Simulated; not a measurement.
The same ligand exchange along the group F, Cl, Br.

Program: an electronic-structure code. Geometries: PBE0-D4/def2-TZVP. ΔE: electronic, gas phase. CCSD(T)/CBS adds triple-zeta CCSD(T) − MP2 to the extrapolated MP2 energy (def2 sets, frozen cores). Functionals use def2-TZVPP. For Br, Ge outer-core shells are correlated without core-valence functions, which leaves a few kJ/mol of doubt a bond. Scalar relativity is left out up to krypton. One conformer a species, not always the lowest. Close contacts that the SMILES don't draw, and that count in the energies: Cl···B 2.13 Å in `BC(C)Cl`; Br···B 2.28 Å in `BC(C)Br`.

| reaction | MP2/CBS(def2) (eV) | PBE0-D4 (eV) | PBE-D4 (eV) | CCSD(T)/CBS(def2) (eV) |
| --- | --- | --- | --- | --- |
| `BC(C)F` + `O=[C](O)[GeH3]` → `BO[C](=O)[GeH3]` + `CCF` | -1.21 | -1.12 | -1.09 | -1.20 |
| `BC(C)Cl` + `O=[C](O)[GeH3]` → `BO[C](=O)[GeH3]` + `CCCl` | -0.95 | -0.85 | -0.78 | -0.99 |
| `BC(C)Br` + `O=[C](O)[GeH3]` → `BO[C](=O)[GeH3]` + `CCBr` | -0.82 | -0.75 | -0.68 | -0.86 |

Largest T1 diagnostic: 0.015, for `BO[C](=O)[GeH3]`.

Wall-clock times of runs on species here (8 to 10 atoms): PBE-D4/def2-TZVPP single point (8 runs), 1.6 to 5.5 s each; PBE0-D4/def2-TZVP vibrational analysis (7 runs), 30 s to 4.3 min each. They ran on 2 to 4 threads of various Arm Neoverse processors (where recorded). Some hosts were shared, and the program was a development build.
